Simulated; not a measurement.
The numbers below are computed, except where a source is named.
Question: These are the eigenvalues of the occupied orbitals of an atom or ion with whole-number occupations (hartree). Level of theory: Dirac Kohn-Sham, BLYP, spin-unpolarised, spherical densities, finite nucleus; Fermi nuclear charge, rms radius of each element as measured or else 0.836 A^(1/3) + 0.57 fm (a radial shooting solver on a logarithmic mesh with Libxc functionals).

orbital  eigenvalue
1s1/2     -5157.530
2s1/2     -1224.135
2p1/2     -1198.549
2p3/2     -1010.124
3s1/2     -496.2973
3p1/2     -487.0882
3p3/2     -435.0652

Which element is it, and in what charge state? The configuration may be excited. Open shells, if any, are shared by 2j + 1.

Answer: Z = 97, berkelium, charge +84: Bk84+ in [Ne] 3s2 3p1. The list shows which subshells hold electrons but not how many an open one holds; the 1s level, -5157.5 hartree, gives Z - s = 101.6 by -(Z - s)^2/2, which with screening and relativity narrows Z to a few neighbours, and the depths of the outer levels then fix element, charge and occupations together.

Cost: the run behind this needed 0.09 s on one thread (processor not recorded).
